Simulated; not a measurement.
A nudged elastic band was laid between two geometries of CH4BFSi (8 atoms, charge 0, multiplicity 1).

Computed with RKS PBE-D4/def2-SVP.

```yaml
movable_images: 7
climbing_image: yes
spring: 5.0 eV/Å²
optimiser: quadratic models (default)
start_path: through a guess of the saddle point
force_threshold: 0.05 eV/Å
iteration_limit: 60
end_points: relaxed
```

Image 0:

```xyz
8
Properties=species:S:1:pos:R:3
F -0.931 1.776 0.565
B -0.210 1.356 -0.495
C 0.329 -0.080 -0.556
Si 0.058 -1.244 0.702
H -0.022 2.180 -1.378
H 0.917 -0.400 -1.433
H -0.721 -0.938 1.940
H 0.579 -2.649 0.656
```

Image 8:

```xyz
8
Properties=species:S:1:pos:R:3
F -0.074 2.267 -1.346
B -0.244 1.318 -0.407
C 0.346 -0.083 -0.586
Si 0.070 -1.239 0.675
H -0.890 1.641 0.582
H 0.929 -0.360 -1.482
H -0.713 -0.893 1.901
H 0.575 -2.650 0.662
```

What changes between the two ends?

No bond is made or broken. The dihedral F1–B2–C3–Si4 goes from 0 to -180°.

Give the energies along the band, and the barrier.

The run converged. The highest image is number 4 of 0 to 8, 34.6 kJ/mol above the first end and 39.8 kJ/mol above the last; the last end lies 5.2 kJ/mol below the first. A vibrational analysis at the climbing image gives one clearly imaginary mode, 258i cm⁻¹: a first-order saddle point.

```tsv
image	path coordinate (Å)	energy (kJ/mol)	dihedral F1–B2–C3–Si4 (°)
0	0.00	0.0	0
1	0.55	2.6	25
2	1.10	11.9	48
3	1.65	26.3	70
4	2.20	34.6	92
5	2.74	26.4	113
6	3.28	10.9	134
7	3.83	-1.1	156
8	4.37	-5.2	-180
```

What is the geometry of the highest image?


```xyz
8
Properties=species:S:1:pos:R:3:forces:R:3
F 0.259 2.396 0.253 0.01 0.02 0.01
B -0.225 1.383 -0.476 0.00 -0.02 -0.02
C 0.417 -0.024 -0.395 -0.01 0.02 0.00
Si -0.035 -1.324 0.644 0.00 -0.02 0.01
H -1.174 1.666 -1.196 0.00 0.00 0.00
H 1.258 -0.235 -1.083 0.00 0.00 0.00
H -1.160 -1.214 1.624 0.00 0.00 0.00
H 0.660 -2.648 0.630 0.00 0.00 0.00
```

What are the harmonic wavenumbers there?

258i, 139, 233, 446, 495, 574, 647, 761, 868, 918, 960, 1079, 1165, 1327, 2201, 2228, 2509, 3080 cm⁻¹.

The band took 8 iterations and about 100 core-seconds.

The run took 96 s on 1 thread of Arm Neoverse V2 (shared host), peak memory 0.14 GiB.
